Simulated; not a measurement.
Values are calculated unless marked as measured or tabulated.
Problem. The radon ion Rn+, 85 electrons, occupied as [Hg] 6p5 (the NIST ground configuration). Level of theory: scalar-relativistic Kohn-Sham, SCAN, spin-polarised, spherical densities, finite nucleus; open shells are filled with parallel spins first (spin-orbit coupling, left out, can overturn this in heavy ions); meta-GGA in the generalised Kohn-Sham scheme; Fermi nuclear charge, rms radius 5.6915 fm (a radial shooting solver on a logarithmic mesh with Libxc functionals). Some entries of the table are withheld. Estimate them.

| orbital | occ. | eigenvalue (eV) | <r^2> (bohr^2) | <r> (bohr) |
|---|---|---|---|---|
| 1s up | 1 | -98674.23 | 0.0003153 | 0.01504 |
| 1s down | 1 | -98674.21 | 0.0003153 | 0.01504 |
| 2s up | 1 | -18009.30 | 0.004749 | 0.06323 |
| 2s down | 1 | -18009.28 | 0.004749 | 0.06323 |
| 2p up | 3 | -15273.19 | 0.004118 | 0.05799 |
| 2p down | 3 | -15273.17 | 0.004118 | 0.05799 |
| 3s up | 1 | -4438.548 | 0.03043 | 0.1630 |
| 3s down | 1 | -4438.531 | 0.03043 | 0.1630 |
| 3p up | 3 | -3661.040 | 0.03194 | 0.1659 |
| 3p down | 3 | -3661.020 | 0.03194 | 0.1659 |
| 3d up | 5 | -2913.102 | 0.02655 | 0.1507 |
| 3d down | 5 | -2913.080 | 0.02655 | 0.1507 |
| 4s up | 1 | -1072.796 | 0.1433 | 0.3565 |
| 4s down | 1 | -1072.773 | 0.1433 | 0.3565 |
| 4p up | 3 | -817.1456 | 0.1650 | 0.3812 |
| 4p down | 3 | -817.1258 | 0.1650 | 0.3812 |
| 4d up | 5 | -534.7871 | 0.1831 | 0.3986 |
| 4d down | 5 | -534.7580 | 0.1831 | 0.3986 |
| 4f up | 7 | -228.2540 | 0.1964 | 0.4072 |
| 4f down | 7 | -228.2118 | 0.1964 | 0.4072 |
| 5s up | 1 | -214.2761 | 0.6634 | 0.7703 |
| 5s down | 1 | -214.2575 | 0.6639 | 0.7706 |
| 5p down | 3 | -139.8356 | 0.8518 | 0.8706 |
| 5p up | 3 | -139.8239 | 0.8520 | 0.8706 |
| 5d up | 5 | -56.5630 | 1.328 | 1.076 |
| 5d down | 5 | -56.4822 | 1.319 | 1.073 |
| 6s up | 1 | -31.8109 | 3.863 | 1.855 |
| 6s down | 1 | -30.8327 | 3.824 | 1.845 |
| 6p up | 3 | -16.7261 | (1) | 2.328 |
| 6p down | 2 | -15.7751 | (2) | 2.348 |

Solution. 
(1) 6p up <r^2> (bohr^2): 6.120
(2) 6p down <r^2> (bohr^2): 6.239

Cost: the calculation behind this needed 0.43 s of wall time on one thread (processor not recorded).
